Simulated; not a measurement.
C8H20NbO4⁻, that is Nb(OEt)4 with one electron more. The state is a triplet with charge -1. Geometry r2SCAN-D4/def2-SVP, that of the neutral doublet; atoms count from 1.

Cartesian coordinates in Å:
```
Nb -0.457 -0.071 0.261
O -0.011 -0.798 -1.448
C 0.617 -0.506 -2.666
C -0.179 0.494 -3.489
H 1.639 -0.118 -2.477
H 0.732 -1.452 -3.229
H 0.318 0.692 -4.452
H -1.191 0.108 -3.692
H -0.281 1.449 -2.949
O -1.045 1.558 1.068
C -0.681 2.911 1.126
C -0.585 3.544 -0.252
H -1.435 3.444 1.735
H 0.290 3.005 1.653
H -0.333 4.614 -0.175
H 0.198 3.052 -0.853
H -1.542 3.451 -0.791
O 1.355 0.146 0.817
C 2.507 -0.491 1.299
C 3.233 -1.242 0.196
H 3.171 0.277 1.740
H 2.234 -1.185 2.119
H 4.133 -1.741 0.590
H 2.577 -2.006 -0.251
H 3.544 -0.550 -0.603
O -2.025 -1.097 0.567
C -2.607 -2.231 1.147
C -2.114 -2.469 2.564
H -3.704 -2.088 1.147
H -2.399 -3.116 0.514
H -2.602 -3.352 3.005
H -1.025 -2.638 2.575
H -2.332 -1.597 3.201
```

In the def2 sets Nb takes a core potential; there is no spin–orbit coupling. Single mean-field runs in def2-TZVP are fitted with def2-universal-jkfit. The highest occupied level of the charge -1 triplet lies above zero (up to 2.32 eV). By energy differences it is unbound by 0.99 eV (vertical, to the charge 0 doublet, at PBE0-D4/def2-TZVP) and held by the finite basis. At PBE0-D4/def2-TZVP a singlet of charge -1 lies 0.94 eV below the triplet at the same geometry.

(1) Estimate the Mulliken populations of the heavy atoms from the PBE0/def2-TZVP orbitals of the program.

(2) Where does the spin sit?

(3) And the Mayer bond orders between bonded heavy atoms (over 0.3)?

Answers

(1) 
| atom | charge (e) | spin (α − β) | d electrons |
| --- | --- | --- | --- |
| Nb1 | 0.81 | 1.99 | 3.03 |
| O2 | -0.56 | 0.01 | – |
| C3 | 0.04 | -0.02 | – |
| C4 | -0.34 | 0.01 | – |
| O10 | -0.58 | -0.01 | – |
| C11 | 0.06 | 0.00 | – |
| C12 | -0.31 | -0.04 | – |
| O18 | -0.55 | -0.01 | – |
| C19 | 0.09 | -0.07 | – |
| C20 | -0.35 | 0.01 | – |
| O26 | -0.59 | 0.00 | – |
| C27 | 0.05 | -0.01 | – |
| C28 | -0.30 | -0.05 | – |
Mulliken values and Mayer orders depend strongly on the basis.

(2) Summed by element: Nb 1.99, O -0.01, C -0.18, H 0.21, of 2 unpaired in all. Largest on single atoms: Nb1 1.99, C19 -0.07, H22 0.06.

(3) Nb1–O2 0.78 (1.91 Å); Nb1–O10 0.84 (1.91 Å); Nb1–O18 0.82 (1.91 Å); Nb1–O26 0.83 (1.90 Å); O2–C3 1.06 (1.40 Å); C3–C4 1.00 (1.52 Å); O10–C11 1.05 (1.40 Å); C11–C12 1.01 (1.52 Å); O18–C19 1.07 (1.40 Å); C19–C20 1.00 (1.52 Å); O26–C27 1.05 (1.40 Å); C27–C28 1.01 (1.52 Å).
